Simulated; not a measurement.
Consider the formal exchange of groups at a C–Cl bond: `ClC1[SiH2][SiH2]1` + CH₄ → `CC1[SiH2][SiH2]1` + HCl.

Isolated molecules relaxed with PBE0-D4/def2-TZVP; ΔE leaves out vibrations. CCSD(T)/CBS is the MP2 limit (def2-TZVPP, def2-QZVPP) plus CCSD(T) − MP2 in def2-TZVPP, frozen cores. This one scheme is used for every species. DFT in def2-TZVPP. B3LYP here is the variant with VWN-RPA as its local correlation; programs differ in this. Close contacts that the SMILES don't draw, and that count in the energies: H···Si 1.61 Å in `ClC1[SiH2][SiH2]1`.

Task: Is it downhill or uphill in electronic energy at CCSD(T)/CBS, and by how much? (Estimate.)

Result: the program gave: Downhill: ΔE = -13.3 kcal/mol.

Task: What do these levels give: PBE0-D4, ωB97X-V, r2SCAN, PBE0, B3LYP, MP2/def2-TZVPP, SCS-MP2/def2-TZVPP, CCSD/def2-TZVPP, CCSD(T)/def2-TZVPP, HF/CBS(def2), MP2/CBS(def2), CCSD/CBS(def2)? (Best estimate.)

Result: The calculation gave: PBE0-D4 -13.3, ωB97X-V -14.9, r2SCAN -13.8, PBE0 -13.5, B3LYP -11.9, MP2/def2-TZVPP -14.5, SCS-MP2/def2-TZVPP -14.3, CCSD/def2-TZVPP -14.5, CCSD(T)/def2-TZVPP -13.8, HF/CBS(def2) -16.3, MP2/CBS(def2) -14.1, CCSD/CBS(def2) -14.0 kcal/mol.

Largest T1 diagnostic among the species: 0.015.

From PBE to PBE0 (25 % exact exchange), in def2-TZVPP and without D4, ΔE moves by −2.2 kcal/mol. In def2-TZVPP, CCSD(T) changes the Hartree–Fock value by +2.6 kcal/mol (the triples alone add +0.7 kcal/mol) and MP2 changes it by +1.8 kcal/mol.

Wall times of runs on species here (2 to 12 atoms): PBE0-D4/def2-TZVP vibrational analysis (3 runs), 1.5 s to 2.9 min each on 2 threads; CCSD(T)/def2-TZVPP single point (4 runs), 0.25 s to 1.7 min each on 2 to 4 threads. They ran on AMD EPYC 7R43 or Arm Neoverse V1 (where recorded). Some hosts were shared, so the times are rough. The program was a development build.
